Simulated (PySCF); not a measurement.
Geometry (Å), atoms numbered from 1 in this order:
```xyz
7

Cu   -0.0061   -0.0120    0.6614
C    -0.0342   -0.0057    2.5033
O    -0.0530    0.0018    3.6303
C     0.0333   -0.0205   -1.3095
F    -0.5623    1.0594   -1.8744
F    -0.5798   -1.0928   -1.8690
F     1.2940   -0.0323   -1.8107
```

Computed data (PySCF): structure optimised with PBE0-D3(BJ)/def2-SVP, σ from GIAO-B3LYP/pcSseg-1 (pcSseg-2 on Cu). Relativity neglected, fast rotation and ring inversion assumed for equivalent nuclei, no solvent, a single conformation.

References, each an isolated molecule treated in the same way: ¹³C vs TMS; ¹⁷O vs H2O; ¹⁹F against CFCl3.

```
   atoms  nucleus  count  δ (ppm)
      C4      ¹³C      1    147.6
      O3      ¹⁷O      1        ?
F5/F6/F7      ¹⁹F      3    -50.7
      C2      ¹³C      1        ?
```

Question: Estimate the values marked ?.

Answer: 
- C2: 171.9 ppm, carbon bonded to Cu, O
- O3: 378.3 ppm, oxygen bonded to C

Shifts are as computed, not scaled to solution data. Of 1309 compounds with measured shifts, 239 miss one by over three times the rms of a fit or turn the order of signals round; such compounds aren't used in these exercises. Unscaled 19F shifts against computed CFCl3 carry errors that often reach 10 to 50 ppm. Unscaled 17O shifts of doubly bonded oxygen tend to come out too high, by tens of ppm or more. Experimental scales use liquid or dissolved standards, which lie at an offset from isolated H2O (liquid H2O: subtract about 36 ppm).

Cost: the B3LYP/pcSseg-1 Cu:pcSseg-2 NMR shielding run behind this (7 atoms in its input) took 36 s of wall time on one thread of Arm Neoverse N1, with a peak memory of 0.98 GiB. The host was shared with other jobs, which can slow a run.
